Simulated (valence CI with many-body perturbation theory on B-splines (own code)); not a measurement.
Lr⁷⁰⁺: what each term of the Hamiltonian does

Calculated by configuration interaction combined with many-body perturbation theory (CI+MBPT): five valence electrons over a frozen Dirac-Fock core [Ar] 3d10, a basis of 9 s, 9 p, 8 d, 6 f, 3 g, 1 h functions for each j, with the one-electron correlation potential Σ1, the two-electron term Σ2, the three-electron term Σ3, Breit, model QED; selected CI, second order for the rest (own B-spline code, finite nucleus).

No measured spectrum was set against this ion. As an estimate, large intervals hold to a few tenths of a per cent, small ones and those within an open d or f shell to about a per cent. Among the levels kept, up to 550 cm⁻¹ of a level comes from second order outside the variational space, and about a tenth of that is noise between levels of different J, which matters for small intervals.

Each rung adds one term. CI alone is the Dirac-Coulomb CI over the frozen core; QED comes last and gives the full result, which names the levels. Energies are above (4s^2 4p1/2^2 4p3/2) J=3/2 on the same rung, in eV.

Levels are named by their leading jj configuration (3d3/2^4 stands for four electrons in 3d with j = 3/2), which in mixed levels can hold well under half, so a name can repeat and another be missing. Letters in brackets count levels of one name in rising energy.

| Level | CI alone | Σ1 | Σ2 | Σ3 | Breit | QED | Full |
| --- | --- | --- | --- | --- | --- | --- | --- |
| (4s^2 4p1/2^2 4d3/2) J=3/2 | 265.03 | -0.424 | -0.324 | +0.021 | -0.369 | -1.309 | 262.62 |
| (4s^2 4p1/2^2 4d5/2) J=5/2 | 391.45 | -0.173 | -0.876 | +0.002 | -2.258 | -1.066 | 387.08 |
| (4s^2 4p1/2 4p3/2^2) J=3/2 | 575.89 | +0.686 | +0.639 | +0.038 | -6.227 | +0.127 | 571.16 |
| (4s^2 4p1/2 4p3/2^2) J=5/2 | 584.15 | +0.683 | +0.552 | +0.014 | -6.418 | +0.120 | 579.10 |
| (4s^2 4p1/2 4p3/2^2) J=1/2 | 595.34 | +0.687 | +0.433 | -0.017 | -6.139 | +0.124 | 590.43 |
| (4s^2 4p1/2^2 4f5/2) J=5/2 | 676.64 | -0.270 | -0.902 | -0.249 | -3.104 | -1.352 | 670.76 |
| (4s^2 4p1/2^2 4f7/2) J=7/2 | 716.44 | -0.085 | -0.855 | -0.281 | -4.330 | -1.232 | 709.65 |
| (4s 4p1/2^2 4p3/2^2) J=5/2 | 761.62 | +0.441 | +0.460 | +0.099 | -2.345 | -4.285 | 755.99 |
| (4s 4p1/2^2 4p3/2^2) J=1/2 | 786.49 | +0.438 | +0.025 | +0.045 | -2.211 | -4.194 | 780.59 |
| (4s 4p1/2^2 4p3/2^2) J=3/2 | 788.67 | +0.428 | -0.258 | +0.056 | -2.550 | -4.027 | 782.32 |
| (4s^2 4p1/2 4p3/2 4d3/2) J=5/2 [a] | 839.03 | +0.262 | +0.357 | +0.073 | -6.846 | -1.191 | 831.69 |
| (4s^2 4p1/2 4p3/2 4d3/2) J=3/2 [a] | 840.65 | +0.264 | +0.239 | +0.072 | -6.676 | -1.234 | 833.31 |
| (4s^2 4p1/2 4p3/2 4d3/2) J=1/2 [a] | 840.43 | +0.263 | +0.309 | +0.079 | -6.566 | -1.192 | 833.33 |
| (4s^2 4p1/2 4p3/2 4d3/2) J=7/2 | 848.20 | +0.263 | +0.301 | +0.043 | -7.080 | -1.182 | 840.54 |
| (4s^2 4p1/2 4p3/2 4d3/2) J=5/2 [b] | 872.98 | +0.270 | -0.800 | -0.012 | -6.771 | -1.221 | 864.44 |
| (4s^2 4p1/2 4p3/2 4d3/2) J=3/2 [b] | 877.27 | +0.286 | -1.230 | -0.023 | -6.376 | -1.454 | 868.47 |
| (4s^2 4p1/2 4p3/2 4d3/2) J=1/2 [b] | 878.06 | +0.277 | -1.026 | -0.014 | -6.437 | -1.319 | 869.54 |
| (4s^2 4p1/2 4p3/2 4d5/2) J=7/2 [a] | 952.12 | +0.512 | +0.311 | +0.091 | -8.501 | -0.935 | 943.60 |
| (4s^2 4p1/2 4p3/2 4d5/2) J=9/2 | 962.07 | +0.512 | +0.252 | +0.048 | -8.860 | -0.936 | 953.09 |

The middle columns are the shifts that each term adds.

**Question.** How does the ionisation energy move along the ladder, and which term matters most?

**Answer.** CI alone 5256.3, + Σ1 5258.0, + Σ2 5258.7, + Σ3 5258.3, + Breit 5253.1, + QED 5252.1 eV. The largest step is Breit, -5.2 eV. NIST lists 5250 ± 60 eV (theoretical).

Timing: the run behind this took 3.9 min on one thread of Arm Neoverse V1. The host was shared, so the time is rough.
